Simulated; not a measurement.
Computed with an electronic-structure code on PBE0-D4/def2-TZVP structures; ΔE is electronic, products minus reactants. CCSD(T)/CBS adds triple-zeta CCSD(T) − MP2 to the extrapolated MP2 energy (def2 sets, frozen cores). Functionals use def2-TZVPP. def2 core potentials past Kr. For Sn outer-core shells are correlated without core-valence functions, which leaves a few kJ/mol of doubt a bond. One conformer a species, not always the lowest.

`[CH3][SnH2][SiH3]` + `CCCCCCC` → `C[CH2][SnH2][SiH3]` + `CCCCCC`  (formal exchange of groups at the Sn–C bond)

`[CH3][SnH2][SiH3]`:

Z-matrix (Å, degrees):
```
C
Sn 1 2.145
H 1 1.090 2 109.9
H 1 1.090 2 109.8 3 -120.0
H 1 1.090 2 109.9 3 120.0
Si 2 2.564 1 110.9 3 -60.2
H 2 1.713 1 109.0 3 178.4
H 2 1.713 1 109.0 3 61.2
H 6 1.487 2 111.1 1 179.8
H 6 1.488 2 110.2 1 59.5
H 6 1.488 2 110.2 1 -59.9
```

`CCCCCCC`:

Z-matrix (Å, degrees):
```
C
C 1 1.520
H 1 1.093 2 111.2
H 1 1.092 2 111.9 3 120.1
H 1 1.094 2 111.0 3 -119.8
C 2 1.523 1 114.1 3 176.7
H 2 1.095 1 109.0 3 54.8
H 2 1.097 1 109.5 3 -60.7
C 6 1.520 2 114.5 1 64.8
H 6 1.098 2 109.2 1 -57.9
H 6 1.096 2 109.0 1 -173.3
C 9 1.519 6 113.1 2 177.1
H 9 1.096 6 110.0 2 -60.8
H 9 1.098 6 109.2 2 55.1
C 12 1.520 9 113.5 6 -179.9
H 12 1.098 9 109.3 6 57.9
H 12 1.098 9 109.4 6 -57.6
C 15 1.519 12 113.1 9 180.0
H 15 1.096 12 109.2 9 -57.7
H 15 1.096 12 109.1 9 57.7
H 18 1.094 15 111.1 12 -59.7
H 18 1.094 15 111.1 12 59.8
H 18 1.092 15 111.7 12 -179.9
```

`C[CH2][SnH2][SiH3]`:

Cartesian coordinates in Å:
```
C 0.714 0.756 -1.705
C -0.654 0.893 -1.055
Sn -1.096 -0.700 0.330
Si 0.665 -0.786 2.193
H 0.805 -0.179 -2.263
H 1.518 0.770 -0.964
H 0.906 1.574 -2.407
H -0.737 1.833 -0.504
H -1.449 0.894 -1.805
H -2.657 -0.478 0.999
H -1.101 -2.183 -0.531
H 0.664 0.487 2.963
H 2.024 -0.975 1.614
H 0.398 -1.906 3.134
```

`CCCCCC`:

Z-matrix (Å, degrees):
```
C
C 1 1.520
H 1 1.094 2 111.0
H 1 1.092 2 111.3 3 119.9
H 1 1.093 2 111.8 3 -120.0
C 2 1.524 1 113.9 3 56.2
H 2 1.095 1 109.2 3 -65.2
H 2 1.096 1 109.5 3 179.5
C 6 1.526 2 115.1 1 60.0
H 6 1.096 2 108.8 1 -61.9
H 6 1.095 2 108.9 1 -176.7
C 9 1.524 6 115.1 2 57.2
H 9 1.096 6 108.4 2 179.3
H 9 1.095 6 109.5 2 -65.8
C 12 1.520 9 113.9 6 60.0
H 12 1.095 9 108.4 6 -178.2
H 12 1.096 9 109.8 6 -63.2
H 15 1.092 12 111.3 9 176.1
H 15 1.094 12 111.0 9 56.2
H 15 1.093 12 111.8 9 -63.8
```

Is it downhill or uphill in electronic energy at CCSD(T)/CBS, and by how much? (Estimate.)

The program gave: Uphill: ΔE = +13.1 kJ/mol.

What do these levels give: r2SCAN-D4, PBE0-D4, PBE, r2SCAN, PBE0, HF/def2-TZVPP, CCSD/def2-TZVPP, HF/def2-QZVPP, MP2/def2-QZVPP, SCS-MP2/def2-QZVPP, HF/CBS(def2), CCSD/CBS(def2)? (Estimate.)

The calculation gave: r2SCAN-D4 14.4, PBE0-D4 13.3, PBE 16.4, r2SCAN 15.6, PBE0 17.4, HF/def2-TZVPP 23.6, CCSD/def2-TZVPP 14.3, HF/def2-QZVPP 23.8, MP2/def2-QZVPP 11.6, SCS-MP2/def2-QZVPP 13.3, HF/CBS(def2) 23.8, CCSD/CBS(def2) 14.5 kJ/mol.

Largest T1 diagnostic among the species: 0.012.

In def2-TZVPP, CCSD(T) changes the Hartree–Fock value by −10.7 kJ/mol (the triples alone add −1.4 kJ/mol) and MP2 changes it by −12.2 kJ/mol. The D4 term adds −7.3 kJ/mol with B3LYP and −4.2 kJ/mol with PBE0; it sums over pairs of atoms, weighted by their polarisabilities, and B3LYP, whose exchange is more repulsive, gets the larger term.

B3LYP here is the variant with VWN-RPA as its local correlation; programs differ in this.

Wall times of runs on species here (11 to 23 atoms): PBE0-D4/def2-TZVPP single point (4 runs), 1.7 to 4 s each on 2 to 4 threads, plus one NVIDIA H100 GPU for 3 of the runs; r2SCAN-D4/def2-TZVPP single point (4 runs), 2.7 to 4.5 s each on 2 to 4 threads, plus one NVIDIA H100 GPU for 3 of the runs; MP2/def2-QZVPP single point (4 runs), 3.8 to 18 s each on 2 to 4 threads, plus one NVIDIA H100 GPU for 3 of the runs; CCSD(T)/def2-TZVPP single point (4 runs), 4 s to 2.1 min each on 2 to 4 threads, plus one NVIDIA H100 GPU for 3 of the runs; PBE0-D4/def2-TZVP relaxation (4 runs), 9.1 to 25 s each on 2 to 4 threads, plus one NVIDIA H100 GPU for 3 of the runs; PBE0-D4/def2-TZVP vibrational analysis, 2 min on 4 threads. The processor was AMD EPYC 7R13 (where recorded). Some hosts and some GPUs were shared, and the program was a development build.
